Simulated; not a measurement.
Reactions of C2H6BClO (`COCBCl`).

Program: an electronic-structure code. Geometries: PBE0-D4/def2-TZVP. ΔE: electronic, gas phase. CCSD(T)/CBS is the MP2 limit (def2-TZVPP, def2-QZVPP) plus CCSD(T) − MP2 in def2-TZVPP, frozen cores. This one scheme is used for every species, atoms too. For atomizations the MP2-based limit and the directly extrapolated one differ by several kJ/mol either way, and by 10 to 25 for some Ge, Se and Sn compounds, so smaller differences from it don't rank the levels. DFT in def2-TZVPP. Open shells (•) are unrestricted, without spin–orbit coupling. Spin–orbit coupling would lower the free atoms: a little for B, C, Cl, O. For Ga outer-core shells are correlated without core-valence functions, so the limit isn't a true one: a few kJ/mol of doubt a bond, and 10 to 20 or more in all where bonds break to atoms. Scalar relativity is left out up to krypton. One conformer a species, not always the lowest.

```
                                                          reaction  ωB97X-V (kcal/mol)  MP2/CBS(def2) (kcal/mol)  CCSD(T)/CBS(def2) (kcal/mol)
`COCBCl` + `[NH2][Ga]([OH])[OH]` → `C[O][Ga]([NH2])[OH]` + `OCBCl`                 3.4                       3.7                           3.4
                                    `COCBCl` + CH₄ → `CBCOC` + HCl                20.9                      21.8                          20.9
                                    `COCBCl` + BH₃ → `BBCOC` + HCl                22.5                      25.3                          23.2
        `COCBCl` + ethylmethylamine → `CCN(C)BCl` + dimethyl ether               -35.5                     -38.1                         -36.8
                                `COCBCl` + `C=N` → `COCBC=N` + HCl                20.7                      21.3                          20.3
                                  `COCBCl` + NH₃ → `NCBCl` + CH₃OH                -0.7                      -1.7                          -1.2
                                `COCBCl` + CH₃OH → `COCOC` + `BCl`                 6.6                       8.5                           7.8
                                               `COCBCl` → `CCOBCl`               -46.7                     -49.5                         -48.2
                       `COCBCl` + CH₃OH → `COBCl` + dimethyl ether               -35.3                     -35.7                         -35.3
                            `COCBCl` → B• + 2 C• + Cl• + 6 H• + O•               986.7                    1000.5                         982.1
```

Largest T1 diagnostic: 0.014, for B•.

Wall times of runs on species here (2 to 15 atoms): PBE0-D4/def2-TZVPP single point (21 runs), 0.2 to 20 s each on 2 to 4 threads, plus one NVIDIA H100 GPU for one of the runs; CCSD(T)/def2-QZVPP single point (7 runs), 0.95 to 87 s each on 2 threads; MP2/def2-QZVPP single point (14 runs), 7 to 32 s each on 2 to 4 threads, plus one NVIDIA H100 GPU for one of the runs; PBE0-D4/def2-TZVP vibrational analysis (17 runs), 1.5 s to 3.4 min each on 2 to 4 threads. They ran on various AMD EPYC, Arm Neoverse and Intel Xeon processors (where recorded). Some hosts and some GPUs were shared, and the program was a development build.
